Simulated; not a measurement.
`C=C(F)B(O)F` + `[SiH3][NH][GeH3]` → `OB(F)[NH][GeH3]` + `C=C(F)[SiH3]`  (redistribution)

Program: an electronic-structure code. Geometries: PBE0-D4/def2-TZVP. ΔE: electronic, gas phase. CCSD(T)/CBS is the MP2 limit (def2-TZVPP, def2-QZVPP) plus CCSD(T) − MP2 in def2-TZVPP, frozen cores. For Ge outer-core shells are correlated without core-valence functions, which leaves a few kJ/mol of doubt a bond. Scalar relativity is left out up to krypton. Each species was taken in one conformer, which may not be the lowest.

```tsv
level	ΔE (kcal/mol)
HF/def2-TZVPP	-8.5
CCSD/CBS(def2)	-8.8
```

(1) What does CCSD(T)/CBS give? (Estimate.)

Largest T1 diagnostic among the species: 0.013.

Answers

(1) Computed: -8.7 kcal/mol. The listed levels differ from it by 0.2, -0.1 kcal/mol.

CCSD(T)/CBS has its own doubt, a few kJ/mol and more with outer-core shells, so smaller differences from it don't rank the levels.

Wall-clock times of runs on species here: CCSD(T)/def2-TZVPP single point (4 runs), 56 s to 3.8 min each. They ran on 2 to 4 threads of Arm Neoverse N1 or Arm Neoverse V2 (where recorded). Some shared hosts; development build.
